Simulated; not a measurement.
Results of a calculation; reference values are marked as such.
Species: B. Configuration: [He] 2s2 3p1 (not the ground configuration).

Level of theory: scalar-relativistic Kohn-Sham, LDA (Slater exchange, VWN5 correlation), spin-polarised, spherical densities, point nucleus; open shells are filled with parallel spins first (a radial shooting solver on a logarithmic mesh with Libxc functionals).

Energy parts (eV):
part                     energy
total                  -656.842
kinetic                 652.712
electron-nucleus      -1497.706
Hartree                 279.005
exchange-correlation    -90.853

Orbitals (lengths in bohr, moments of r in powers of bohr; r(max) is where P^2 peaks):
| orbital | occ. | eigenvalue (eV) | r(max) | <r> |
|---|---|---|---|---|
| 1s up | 1 | -187.3553 | 0.2121 | 0.3319 |
| 1s down | 1 | -187.3174 | 0.2121 | 0.3319 |
| 2s up | 1 | -15.3202 | 1.452 | 1.804 |
| 2s down | 1 | -15.2377 | 1.453 | 1.803 |
| 2p up | 0 | -9.4004 | 1.394 | 1.879 |
| 2p down | 0 | -9.3036 | 1.397 | 1.873 |
| 3s up | 0 | -2.2548 | 5.619 | 6.408 |
| 3s down | 0 | -1.8695 | 5.601 | 6.543 |
| 3p up | 1 | -1.3878 | 6.722 | 7.595 |
| 3p down | 0 | -1.0422 | 6.943 | 8.059 |
| 3d up | 0 | -0.5313 | 7.972 | 9.185 |
| 3d down | 0 | -0.2690 | 9.057 | 10.60 |

The highest occupied level is 3p up at -1.388 eV. The configuration is held as typed, so some empty levels lie below it. Summed over all electrons, <r^2> = 73.84 bohr^2, which gives a Langevin (diamagnetic) susceptibility term of -58.5 x 10^-6 cm^3/mol. The density falls to 0.001 e/bohr^3 at r = 3.45 bohr. Spin moment in Bohr magnetons: 1.

The run behind this needed 0.13 s on one thread (processor not recorded).
